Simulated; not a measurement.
Species: neutral mendelevium. Configuration: [Rn] 5f13 6d2 (not the ground configuration).

All-electron calculation, scalar-relativistic Kohn-Sham, LDA (Slater exchange, Perdew-Wang correlation), spin-polarised, spherical densities, point nucleus; open shells are filled with parallel spins first (spin-orbit coupling, left out, can overturn this in heavy ions). Program: a radial shooting solver on a logarithmic mesh with Libxc functionals.

Energy parts (Ry):
total: -71273.1108
kinetic: 88108.2966
electron-nucleus: -184463.7401
Hartree: 26171.5038
exchange-correlation: -1089.1709

Orbitals (lengths in bohr, moments of r in powers of bohr; r(max) is where P^2 peaks):
[
 {"orbital": "1s down", "occ.": "1", "eigenvalue (Ry)": "-10773.88", "r(max)": "0.006747", "<r>": "0.01177", "<r^4>": "1.161e-07"},
 {"orbital": "1s up", "occ.": "1", "eigenvalue (Ry)": "-10773.87", "r(max)": "0.006747", "<r>": "0.01177", "<r^4>": "1.161e-07"},
 {"orbital": "2s up", "occ.": "1", "eigenvalue (Ry)": "-2090.361", "r(max)": "0.04145", "<r>": "0.04941", "<r^4>": "0.00001514"},
 {"orbital": "2s down", "occ.": "1", "eigenvalue (Ry)": "-2090.359", "r(max)": "0.04145", "<r>": "0.04941", "<r^4>": "0.00001514"},
 {"orbital": "2p up", "occ.": "3", "eigenvalue (Ry)": "-1667.680", "r(max)": "0.03661", "<r>": "0.04752", "<r^4>": "0.00001548"},
 {"orbital": "2p down", "occ.": "3", "eigenvalue (Ry)": "-1667.678", "r(max)": "0.03661", "<r>": "0.04752", "<r^4>": "0.00001548"},
 {"orbital": "3s up", "occ.": "1", "eigenvalue (Ry)": "-542.7727", "r(max)": "0.1183", "<r>": "0.1279", "<r^4>": "0.0005336"},
 {"orbital": "3s down", "occ.": "1", "eigenvalue (Ry)": "-542.7624", "r(max)": "0.1183", "<r>": "0.1279", "<r^4>": "0.0005335"},
 {"orbital": "3p up", "occ.": "3", "eigenvalue (Ry)": "-428.0808", "r(max)": "0.1237", "<r>": "0.1347", "<r^4>": "0.0006946"},
 {"orbital": "3p down", "occ.": "3", "eigenvalue (Ry)": "-428.0698", "r(max)": "0.1237", "<r>": "0.1347", "<r^4>": "0.0006946"},
 {"orbital": "3d up", "occ.": "5", "eigenvalue (Ry)": "-343.6733", "r(max)": "0.1016", "<r>": "0.1231", "<r^4>": "0.0005443"},
 {"orbital": "3d down", "occ.": "5", "eigenvalue (Ry)": "-343.6640", "r(max)": "0.1016", "<r>": "0.1231", "<r^4>": "0.0005443"},
 {"orbital": "4s up", "occ.": "1", "eigenvalue (Ry)": "-145.3012", "r(max)": "0.2623", "<r>": "0.2745", "<r^4>": "0.01031"},
 {"orbital": "4s down", "occ.": "1", "eigenvalue (Ry)": "-145.2931", "r(max)": "0.2623", "<r>": "0.2745", "<r^4>": "0.01031"},
 {"orbital": "4p up", "occ.": "3", "eigenvalue (Ry)": "-108.0510", "r(max)": "0.2856", "<r>": "0.3005", "<r^4>": "0.01522"},
 {"orbital": "4p down", "occ.": "3", "eigenvalue (Ry)": "-108.0435", "r(max)": "0.2856", "<r>": "0.3005", "<r^4>": "0.01522"},
 {"orbital": "4d up", "occ.": "5", "eigenvalue (Ry)": "-75.91221", "r(max)": "0.2880", "<r>": "0.3104", "<r^4>": "0.01864"},
 {"orbital": "4d down", "occ.": "5", "eigenvalue (Ry)": "-75.90389", "r(max)": "0.2880", "<r>": "0.3104", "<r^4>": "0.01864"},
 {"orbital": "4f up", "occ.": "7", "eigenvalue (Ry)": "-43.59284", "r(max)": "0.2456", "<r>": "0.2996", "<r^4>": "0.01869"},
 {"orbital": "4f down", "occ.": "7", "eigenvalue (Ry)": "-43.58165", "r(max)": "0.2456", "<r>": "0.2996", "<r^4>": "0.01868"},
 {"orbital": "5s up", "occ.": "1", "eigenvalue (Ry)": "-33.50696", "r(max)": "0.5320", "<r>": "0.5548", "<r^4>": "0.1652"},
 {"orbital": "5s down", "occ.": "1", "eigenvalue (Ry)": "-33.47526", "r(max)": "0.5319", "<r>": "0.5547", "<r^4>": "0.1651"},
 {"orbital": "5p up", "occ.": "3", "eigenvalue (Ry)": "-21.49681", "r(max)": "0.5980", "<r>": "0.6318", "<r^4>": "0.2856"},
 {"orbital": "5p down", "occ.": "3", "eigenvalue (Ry)": "-21.45849", "r(max)": "0.5979", "<r>": "0.6317", "<r^4>": "0.2853"},
 {"orbital": "5d up", "occ.": "5", "eigenvalue (Ry)": "-10.42629", "r(max)": "0.6661", "<r>": "0.7293", "<r^4>": "0.5491"},
 {"orbital": "5d down", "occ.": "5", "eigenvalue (Ry)": "-10.38354", "r(max)": "0.6659", "<r>": "0.7291", "<r^4>": "0.5486"},
 {"orbital": "6s up", "occ.": "1", "eigenvalue (Ry)": "-4.60066", "r(max)": "1.115", "<r>": "1.227", "<r^4>": "4.128"},
 {"orbital": "6s down", "occ.": "1", "eigenvalue (Ry)": "-4.55545", "r(max)": "1.114", "<r>": "1.226", "<r^4>": "4.117"},
 {"orbital": "6p up", "occ.": "3", "eigenvalue (Ry)": "-1.90033", "r(max)": "1.374", "<r>": "1.594", "<r^4>": "12.98"},
 {"orbital": "6p down", "occ.": "3", "eigenvalue (Ry)": "-1.85167", "r(max)": "1.374", "<r>": "1.590", "<r^4>": "12.79"},
 {"orbital": "5f up", "occ.": "7", "eigenvalue (Ry)": "-0.43326", "r(max)": "0.8048", "<r>": "1.095", "<r^4>": "6.064"},
 {"orbital": "5f down", "occ.": "6", "eigenvalue (Ry)": "-0.38607", "r(max)": "0.8044", "<r>": "1.092", "<r^4>": "5.871"},
 {"orbital": "6d up", "occ.": "2", "eigenvalue (Ry)": "-0.08606", "r(max)": "2.485", "<r>": "4.124", "<r^4>": "1176"},
 {"orbital": "6d down", "occ.": "0", "eigenvalue (Ry)": "-0.02920", "r(max)": "2.467", "<r>": "5.167", "<r^4>": "4163"}
]

The highest occupied level is 6d up at -1.171 eV. Summed over all electrons, <r^2> = 97.32 bohr^2, which gives a Langevin (diamagnetic) susceptibility term of -77.1 x 10^-6 cm^3/mol.

Cost: the run behind this took 0.48 s on one thread (processor not recorded).
